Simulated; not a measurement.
Reactions of CH₉NSSi₂, SMILES `NC([SiH3])S[SiH3]`.

Calculated with an electronic-structure code (gas phase, PBE0-D4/def2-TZVP geometries, no zero-point term in ΔE). CCSD(T)/CBS adds triple-zeta CCSD(T) − MP2 to the extrapolated MP2 energy (def2 sets, frozen cores). This one scheme is used for every species. Scalar relativity is left out up to krypton. One conformer a species, not always the lowest.

| reaction | CCSD(T)/CBS(def2) (kJ/mol) |
| --- | --- |
| `NC([SiH3])S[SiH3]` + `OCS` → `OCS[SiH3]` + `NC([SiH3])S` | -3 |
| `NC([SiH3])S[SiH3]` + `CSC(O)S` → `CSC([SiH3])S` + `NC(O)S[SiH3]` | ? |
| `NC([SiH3])S[SiH3]` → `CS[SiH](N)[SiH3]` | -135 |
| `NC([SiH3])S[SiH3]` + `OB(O)[SiH3]` → `OB([SiH3])O[SiH3]` + `NC([SiH3])S` | -41 |
| `NC([SiH3])S[SiH3]` + `[ZnH2]` → `N[CH]([SiH3])[ZnH]` + `[SiH3]S` | ? |
| `NC([SiH3])S[SiH3]` → `NC[SiH]([SiH3])S` | -47 |
| `NC([SiH3])S[SiH3]` + H₂O → `NC(O)S[SiH3]` + SiH₄ | ? |
| `NC([SiH3])S[SiH3]` + `N=C(O)F` → `O/C(F)=N/[SiH3]` + `NC([SiH3])S` | 10 |
| `NC([SiH3])S[SiH3]` + `O[Si](Cl)(Cl)Cl` → `[SiH3]O[Si](Cl)(Cl)Cl` + `NC([SiH3])S` | -47 |

Fill in the missing values. (An estimate is asked.)

Computed: `NC([SiH3])S[SiH3]` + `CSC(O)S` → `CSC([SiH3])S` + `NC(O)S[SiH3]`: -31.7 kJ/mol; `NC([SiH3])S[SiH3]` + `[ZnH2]` → `N[CH]([SiH3])[ZnH]` + `[SiH3]S`: -11.3 kJ/mol; `NC([SiH3])S[SiH3]` + H₂O → `NC(O)S[SiH3]` + SiH₄: +46.0 kJ/mol.

Largest T1 diagnostic: 0.016, for `[ZnH2]`.

Wall times of runs on species here (3 to 14 atoms): PBE0-D4/def2-TZVP relaxation (20 runs), 0.8 s to 2.5 min each on 2 to 4 threads, plus one NVIDIA H100 GPU for 4 of the runs; PBE0-D4/def2-TZVP vibrational analysis (10 runs), 0.8 s to 3 min each on 2 threads. They ran on various AMD EPYC, Arm Neoverse and Intel Xeon processors (where recorded). Some hosts and some GPUs were shared with other jobs. The program was a development build.
